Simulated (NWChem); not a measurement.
Molecule: InH2OClF2; SMILES of its parts O.[F][In]([F])[Cl]

```xyz
7

In     0.1972    -0.0614     0.0589
F      0.6506    -1.0620    -1.6290
F      0.9229    -0.9287     1.6754
Cl    -0.4903     2.1666    -0.0357
O     -1.4434    -1.6696    -0.2325
H     -0.9026    -1.9312    -1.0295
H     -1.2720    -2.3703     0.4307
```
Atoms are numbered in this order, from 1.

Level: PBE-D3(BJ)/def2-SVP with def2 effective core potentials on In (NWChem), optimised geometry, unscaled harmonic frequencies. def2 effective core potentials on In; no spin-orbit coupling.

Problem. List the harmonic frequencies with IR intensities, and the thermochemistry.

Solution. 
| frequency (cm⁻¹) | IR intensity (km/mol) |
|---|---|
| 58 | 3.9 |
| 85 | 2.8 |
| 95 | 11.7 |
| 119 | 26.6 |
| 188 | 80.7 |
| 301 | 8.8 |
| 368 | 35.7 |
| 397 | 73.7 |
| 546 | 62.9 |
| 572 | 67.6 |
| 597 | 117.9 |
| 816 | 180.9 |
| 1568 | 57.7 |
| 3368 | 150.2 |
| 3692 | 113.6 |

```
Quantity                                                                            Value
-----------------------------------------------------------------------  ----------------
zero-point energy                                                           18.2 kcal/mol
thermal correction to the enthalpy at 298.15 K (with zero-point energy)     23.9 kcal/mol
heat capacity Cv                                                         24.3 cal/(mol K)
entropy at 298.15 K and 1 atm (symmetry number 1)                        92.6 cal/(mol K)
```

Rigid rotor and harmonic oscillator; modes under 100 cm⁻¹ make the entropy uncertain.
